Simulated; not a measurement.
Values are calculated unless marked as measured or tabulated.
Species: the tungsten ion W+. Configuration: [Xe] 4f14 5d3.5 6s1 6d0.5 (fractional occupations, a model configuration). Code: a radial shooting solver on a logarithmic mesh with Libxc functionals. Model: Dirac Kohn-Sham, PBEsol, spin-unpolarised, spherical densities, finite nucleus; open shells fill j = l - 1/2 first; Fermi nuclear charge, rms radius 5.3658 fm.

Radial electron density D(r) = 4 pi r^2 rho(r):

| r (bohr) | D(r) (e/bohr) |
|---|---|
| 0.0008051 | 5.597 |
| 0.0009448 | 7.184 |
| 0.001118 | 9.298 |
| 0.001322 | 11.98 |
| 0.001551 | 15.16 |
| 0.001835 | 19.29 |
| 0.002171 | 24.36 |
| 0.002548 | 30.16 |
| 0.003014 | 37.35 |
| 0.003565 | 45.68 |
| 0.004184 | 54.57 |
| 0.004949 | 64.68 |
| 0.005854 | 75.13 |
| 0.00687 | 84.77 |
| 0.008127 | 93.75 |
| 0.009614 | 100.6 |
| 0.01128 | 104.3 |
| 0.01335 | 104.8 |
| 0.01579 | 102.1 |
| 0.01853 | 97.81 |
| 0.02192 | 93.80 |
| 0.02592 | 93.18 |
| 0.03042 | 97.89 |
| 0.03599 | 108.6 |
| 0.04257 | 122.2 |
| 0.04996 | 132.5 |
| 0.0591 | 134.9 |
| 0.06991 | 126.9 |
| 0.08204 | 114.2 |
| 0.09705 | 105.3 |
| 0.1148 | 107.9 |
| 0.1347 | 118.3 |
| 0.1594 | 124.1 |
| 0.1885 | 112.9 |
| 0.2212 | 89.56 |
| 0.2617 | 68.39 |
| 0.3096 | 64.20 |
| 0.3633 | 71.72 |
| 0.4297 | 75.64 |
| 0.5084 | 66.07 |
| 0.5966 | 48.98 |
| 0.7057 | 32.68 |
| 0.8348 | 22.85 |
| 0.9796 | 17.84 |
| 1.159 | 13.86 |
| 1.371 | 9.870 |
| 1.609 | 6.452 |
| 1.903 | 3.861 |
| 2.251 | 2.292 |
| 2.642 | 1.408 |
| 3.125 | 0.8114 |
| 3.697 | 0.4270 |
| 4.338 | 0.2217 |
| 5.132 | 0.1292 |
| 6.07 | 0.1009 |
| 7.124 | 0.08552 |
| 8.427 | 0.05953 |
| 9.968 | 0.03081 |
| 11.7 | 0.01226 |
| 13.84 | 0.003249 |
| 16.37 | 0.0005538 |

D(r) has 4 maxima, at r = 0.0125, 0.0563, 0.157, 0.416 bohr, and minima at 0.0243, 0.102, 0.295 bohr, inside which lie 2.01, 11.12, 29.88 electrons.

Cost: the run behind this took 0.18 s (wall time) on one thread of Arm Neoverse V2. The host was shared with other jobs, which can slow a run.
